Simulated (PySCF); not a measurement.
Computed with PBE0-D3(BJ)/def2-TZVP (PySCF).

```python
import json, numpy as np
from pyscf import gto, dft
from fastk import lowrank_exchange
atoms = """
C     -1.342691     0.279034    -0.045281
Si    -0.414462    -1.339882    -0.420752
Si     1.669291    -0.346576     0.055211
Si     0.126745     1.399471     0.411720
H     -1.895496     0.651237    -0.910640
H     -2.053473     0.169633     0.776776
H     -0.816425    -2.452920     0.484256
H     -0.602962    -1.795097    -1.826715
H      2.405127    -0.853585     1.245143
H      2.619681    -0.189630    -1.079064
H      0.259470     2.570050    -0.500209
H      0.045193     1.908267     1.809556
"""
def scf(charge, spin, dm0=None):
    mol = gto.M(atom=atoms, basis='def2-tzvp', ecp={}, charge=charge, spin=spin, verbose=4, max_memory=5040)
    mf = dft.KS(mol, xc='pbe0').density_fit(auxbasis="def2-universal-jkfit")
    mf.disp = 'd3bj'
    mf.grids.level = 3
    mf.conv_tol = 1e-8
    mf.max_cycle = 60
    mf.kernel(dm0)
    if not mf.converged:
        mf = mf.newton().run(mf.mo_coeff, mf.mo_occ).undo_soscf()
    return mf
mf = scf(0, 0)
lowrank_exchange(mf)  # same exchange matrices as the stock routine, built faster for response steps
e, occ = np.ravel(mf.mo_energy), np.ravel(mf.mo_occ)
ev = 27.211386245988
occupied, empty = np.sort(e[occ > 0]) * ev, np.sort(e[occ == 0]) * ev
print("highest occupied levels (eV):", np.round(occupied[-6:], 3))
print("lowest empty levels (eV):", np.round(empty[:6], 3))
res = dict(converged=bool(mf.converged), energy=mf.e_tot, dispersion=float(mf.get_dispersion()) if mf.do_disp() else 0.0, nlc=bool(mf.do_nlc()), nao=mf.mol.nao, cycles=mf.cycles,
           occupied=occupied[-8:].tolist(), empty=empty[:8].tolist(), dipole=mf.dip_moment().tolist(), s2=float(mf.spin_square()[0]),
           mulliken=mf.mulliken_pop(verbose=3)[1].tolist(), meta_lowdin=mf.mulliken_meta(verbose=3)[1].tolist())
mf.grids = dft.gen_grid.Grids(mf.mol).set(level=1).build()  # coarser grid for the response steps
for singlet, n in ((True, 6), (False, 3)):
    td = mf.TDA(); td.singlet = singlet; td.nstates = n; td.conv_tol = 1e-4; td.kernel(); td.analyze(verbose=3)
    res["singlets" if singlet else "triplets"] = dict(e=(td.e * ev).tolist(), converged=np.ravel(td.converged).tolist(), f=td.oscillator_strength().tolist() if singlet else None)
dm = mf.make_rdm1()
res["vertical"] = []
for charge, spin in [(1, 1)]:
    ion = scf(charge, spin, np.array([dm / 2, dm / 2]) if dm.ndim == 2 else dm.sum(0))
    res["vertical"].append(dict(charge=charge, spin=spin, energy=ion.e_tot, converged=bool(ion.converged), s2=float(ion.spin_square()[0]), homo=float(np.ravel(ion.mo_energy)[np.ravel(ion.mo_occ) > 0].max() * ev)))
json.dump(res, open("result.json", "w"))
```

Output (fastk is a local helper that only speeds up exchange builds; the second block of atomic charges is the meta-Löwdin one):

```
nuclear repulsion = 271.666328944108
number of shells = 82
number of NR pGTOs = 299
number of NR cGTOs = 190
basis = def2-tzvp
ecp = {}

******** <class 'pyscf.df.df_jk.DFRKS'> ********
method = DFRKS
initial guess = minao
damping factor = 0
level_shift factor = 0
DIIS = <class 'pyscf.scf.diis.CDIIS'>
diis_start_cycle = 1
diis_space = 8
diis_damp = 0
SCF conv_tol = 1e-08
SCF conv_tol_grad = None
SCF max_cycles = 60
direct_scf = False
XC library pyscf.dft.libxc version 7.1.2
    S. Lehtola, C. Steigemann, M. J. T. Oliveira, and M. A. L. Marques,  SoftwareX 7, 1–5 (2018)
XC functionals = pbe0
    C. Adamo and V. Barone,  J. Chem. Phys. 110, 6158 (1999)
    M. Ernzerhof and G. E. Scuseria,  J. Chem. Phys. 110, 5029 (1999)
radial grids:
    Treutler-Ahlrichs [JCP 102, 346 (1995); DOI:10.1063/1.469408] (M4) radial grids

becke partition: Becke, JCP 88, 2547 (1988); DOI:10.1063/1.454033
grids dens level: 3
symmetrized grids: False
small_rho_cutoff = 0
Initial guess from minao.
tot grids = 150128
******** <class 'pyscf.df.df.DF'> ********
auxbasis = def2-universal-jkfit
Calc dispersion correction with DFTD3.
Parameters: xc=pbe0, version=d3bj, atm=False
init E= -910.992082665493
  HOMO = -0.269865710997866  LUMO = -0.0757292003856337  gap/eV = 5.28272
cycle= 1 E= -910.988848903892  delta_E= 0.00323  |g|= 0.352  |ddm|=  2.5
  HOMO = -0.251188854974191  LUMO = -0.0195244146505001  gap/eV = 6.30391
cycle= 2 E= -910.969009812106  delta_E= 0.0198  |g|= 0.423  |ddm|= 0.545
  HOMO = -0.261895818495617  LUMO = -0.0316694387092808  gap/eV = 6.26478
cycle= 3 E= -911.01708813952  delta_E= -0.0481  |g|= 0.0476  |ddm|= 0.344
  HOMO = -0.262557095774177  LUMO = -0.0300748558206913  gap/eV = 6.32616
cycle= 4 E= -911.017714564362  delta_E= -0.000626  |g|= 0.0109  |ddm|= 0.047
  HOMO = -0.263646873858992  LUMO = -0.0311942912711441  gap/eV = 6.32536
cycle= 5 E= -911.017743727125  delta_E= -2.92e-05  |g|= 0.00357  |ddm|= 0.0133
  HOMO = -0.263160760538803  LUMO = -0.0307543156113935  gap/eV = 6.32410
cycle= 6 E= -911.017747903847  delta_E= -4.18e-06  |g|= 0.000391  |ddm|= 0.00375
  HOMO = -0.263213472656457  LUMO = -0.0307842929545754  gap/eV = 6.32472
cycle= 7 E= -911.017747947768  delta_E= -4.39e-08  |g|= 0.00014  |ddm|= 0.000449
  HOMO = -0.263192275674328  LUMO = -0.0307655548056574  gap/eV = 6.32465
cycle= 8 E= -911.017747954211  delta_E= -6.44e-09  |g|= 2.1e-05  |ddm|= 0.000171
  HOMO = -0.263198687925794  LUMO = -0.0307703611809053  gap/eV = 6.32470
Extra cycle  E= -911.017747954241  delta_E= -2.98e-11  |g|= 1.92e-05  |ddm|= 4.53e-05
converged SCF energy = -911.017747954241
highest occupied levels (eV): [-10.036  -9.702  -9.199  -8.55   -8.151  -7.162]
lowest empty levels (eV): [-0.837 -0.353  0.065  0.573  1.707  1.931]
Calc dispersion correction with DFTD3.
Parameters: xc=pbe0, version=d3bj, atm=False
Dipole moment(X, Y, Z, Debye): -0.59944,  0.12487, -0.02114
 ** Mulliken atomic charges  **
charge of    0C =     -0.45582
charge of    1Si =      0.13556
charge of    2Si =     -0.04924
charge of    3Si =      0.13551
charge of    4H =      0.14623
charge of    5H =      0.14618
charge of    6H =     -0.01463
charge of    7H =     -0.01463
charge of    8H =      0.00003
charge of    9H =      0.00005
charge of   10H =     -0.01461
charge of   11H =     -0.01463
 ** Mulliken atomic charges  **
charge of    0C =     -0.69135
charge of    1Si =      0.38373
charge of    2Si =      0.05718
charge of    3Si =      0.38372
charge of    4H =      0.14500
charge of    5H =      0.14500
charge of    6H =     -0.07860
charge of    7H =     -0.07860
charge of    8H =     -0.05444
charge of    9H =     -0.05444
charge of   10H =     -0.07860
charge of   11H =     -0.07860
tot grids = 44192

******** <class 'pyscf.tdscf.rks.TDA'> for <class 'pyscf.df.df_jk.DFRKS'> ********
nstates = 6 singlet
deg_eia_thresh = 1.000e-03
wfnsym = None
conv_tol = 0.0001
eigh lindep = 1e-12
eigh level_shift = 0
eigh max_cycle = 100

Excitation energies (eV)
[5.02550735 5.64836408 6.11525611 6.28374627 6.39808457 6.54399972]

** Singlet excitation energies and oscillator strengths **
Excited State   1:      5.02551 eV    246.71 nm  f=0.0000
Excited State   2:      5.64836 eV    219.50 nm  f=0.0971
Excited State   3:      6.11526 eV    202.75 nm  f=0.0154
Excited State   4:      6.28375 eV    197.31 nm  f=0.0000
Excited State   5:      6.39808 eV    193.78 nm  f=0.1564
Excited State   6:      6.54400 eV    189.46 nm  f=0.0035

******** <class 'pyscf.tdscf.rks.TDA'> for <class 'pyscf.df.df_jk.DFRKS'> ********
nstates = 3 triplet
deg_eia_thresh = 1.000e-03
wfnsym = None
conv_tol = 0.0001
eigh lindep = 1e-12
eigh level_shift = 0
eigh max_cycle = 100

Excitation energies (eV)
[4.33651443 5.00205175 5.24830489]

** Triplet excitation energies and oscillator strengths **
Excited State   1:      4.33651 eV    285.91 nm  f=0.0000
Excited State   2:      5.00205 eV    247.87 nm  f=0.0000
Excited State   3:      5.24830 eV    236.24 nm  f=0.0000

nuclear repulsion = 271.666328944108
number of shells = 82
number of NR pGTOs = 299
number of NR cGTOs = 190
basis = def2-tzvp
ecp = {}

******** <class 'pyscf.df.df_jk.DFUKS'> ********
method = DFUKS
initial guess = minao
damping factor = 0
level_shift factor = 0
DIIS = <class 'pyscf.scf.diis.CDIIS'>
diis_start_cycle = 1
diis_space = 8
diis_damp = 0
SCF conv_tol = 1e-08
SCF conv_tol_grad = None
SCF max_cycles = 60
direct_scf = False
number electrons alpha = 28  beta = 27
XC library pyscf.dft.libxc version 7.1.2
    S. Lehtola, C. Steigemann, M. J. T. Oliveira, and M. A. L. Marques,  SoftwareX 7, 1–5 (2018)
XC functionals = pbe0
    C. Adamo and V. Barone,  J. Chem. Phys. 110, 6158 (1999)
    M. Ernzerhof and G. E. Scuseria,  J. Chem. Phys. 110, 5029 (1999)
radial grids:
    Treutler-Ahlrichs [JCP 102, 346 (1995); DOI:10.1063/1.469408] (M4) radial grids

becke partition: Becke, JCP 88, 2547 (1988); DOI:10.1063/1.454033
grids dens level: 3
symmetrized grids: False
small_rho_cutoff = 0
tot grids = 150128
******** <class 'pyscf.df.df.DF'> ********
auxbasis = def2-universal-jkfit
Calc dispersion correction with DFTD3.
Parameters: xc=pbe0, version=d3bj, atm=False
init E= -911.01774795424
  alpha nocc = 28  HOMO = -0.263193233647065  LUMO = -0.0307661849359223
  beta  nocc = 27  HOMO = -0.29952476730531  LUMO = -0.263193233647051

WARN: HOMO -0.263193233647065 >= LUMO -0.263193233647051

cycle= 1 E= -910.656199052113  delta_E= 0.362  |g|= 0.184  |ddm|= 0.482
  alpha nocc = 28  HOMO = -0.520650977759519  LUMO = -0.27079387788871
  beta  nocc = 27  HOMO = -0.527003584137336  LUMO = -0.458518567095787
  HOMO = -0.52065097776  LUMO = -0.458518567096  gap/eV = 1.69071
cycle= 2 E= -910.657929010314  delta_E= -0.00173  |g|= 0.205  |ddm|= 0.487
  alpha nocc = 28  HOMO = -0.494841288770215  LUMO = -0.226028566785352
  beta  nocc = 27  HOMO = -0.498042483614675  LUMO = -0.405582064415928
  HOMO = -0.49484128877  LUMO = -0.405582064416  gap/eV = 2.42887
cycle= 3 E= -910.687689610578  delta_E= -0.0298  |g|= 0.0188  |ddm|= 0.204
  alpha nocc = 28  HOMO = -0.488007343456147  LUMO = -0.222018181046728
  beta  nocc = 27  HOMO = -0.492381231693122  LUMO = -0.397044670192511
  HOMO = -0.488007343456  LUMO = -0.397044670193  gap/eV = 2.47522
cycle= 4 E= -910.68792319317  delta_E= -0.000234  |g|= 0.00823  |ddm|= 0.0242
  alpha nocc = 28  HOMO = -0.489284866364822  LUMO = -0.222004738334963
  beta  nocc = 27  HOMO = -0.493157491476309  LUMO = -0.395924271540768
  HOMO = -0.489284866365  LUMO = -0.395924271541  gap/eV = 2.54047
cycle= 5 E= -910.687968540769  delta_E= -4.53e-05  |g|= 0.00569  |ddm|= 0.0108
  alpha nocc = 28  HOMO = -0.488989794923675  LUMO = -0.222036196806517
  beta  nocc = 27  HOMO = -0.492675912760568  LUMO = -0.395638717289376
  HOMO = -0.488989794924  LUMO = -0.395638717289  gap/eV = 2.54021
cycle= 6 E= -910.687993807723  delta_E= -2.53e-05  |g|= 0.00134  |ddm|= 0.00585
  alpha nocc = 28  HOMO = -0.489120789365984  LUMO = -0.222336689137443
  beta  nocc = 27  HOMO = -0.492964953586684  LUMO = -0.395559524148929
  HOMO = -0.489120789366  LUMO = -0.395559524149  gap/eV = 2.54593
cycle= 7 E= -910.687998347529  delta_E= -4.54e-06  |g|= 0.000529  |ddm|= 0.00324
  alpha nocc = 28  HOMO = -0.489126961253574  LUMO = -0.222403988463938
  beta  nocc = 27  HOMO = -0.492987126334566  LUMO = -0.395531437828563
  HOMO = -0.489126961254  LUMO = -0.395531437829  gap/eV = 2.54686
cycle= 8 E= -910.687999531128  delta_E= -1.18e-06  |g|= 0.000273  |ddm|= 0.00186
  alpha nocc = 28  HOMO = -0.489078559663902  LUMO = -0.222428094403671
  beta  nocc = 27  HOMO = -0.492992139103616  LUMO = -0.395529449802556
  HOMO = -0.489078559664  LUMO = -0.395529449803  gap/eV = 2.54560
cycle= 9 E= -910.687999871122  delta_E= -3.4e-07  |g|= 0.000112  |ddm|= 0.00117
  alpha nocc = 28  HOMO = -0.489063909063101  LUMO = -0.222441559869335
  beta  nocc = 27  HOMO = -0.492991300154887  LUMO = -0.395529029054959
  HOMO = -0.489063909063  LUMO = -0.395529029055  gap/eV = 2.54521
cycle= 10 E= -910.687999926277  delta_E= -5.52e-08  |g|= 3.37e-05  |ddm|= 0.000549
  alpha nocc = 28  HOMO = -0.489056958787317  LUMO = -0.222442553197407
  beta  nocc = 27  HOMO = -0.492990985967848  LUMO = -0.395526798628413
  HOMO = -0.489056958787  LUMO = -0.395526798628  gap/eV = 2.54509
cycle= 11 E= -910.687999930062  delta_E= -3.79e-09  |g|= 1.08e-05  |ddm|= 0.000143
  alpha nocc = 28  HOMO = -0.489057490017667  LUMO = -0.222443927081837
  beta  nocc = 27  HOMO = -0.492991540518771  LUMO = -0.395528234323454
  HOMO = -0.489057490018  LUMO = -0.395528234323  gap/eV = 2.54506
Extra cycle  E= -910.687999930225  delta_E= -1.62e-10  |g|= 7.98e-06  |ddm|= 2.18e-05
converged SCF energy = -910.687999930225  <S^2> = 0.75758428  2S+1 = 2.00757
```

Cost: around 2.5 core-minutes (rough).
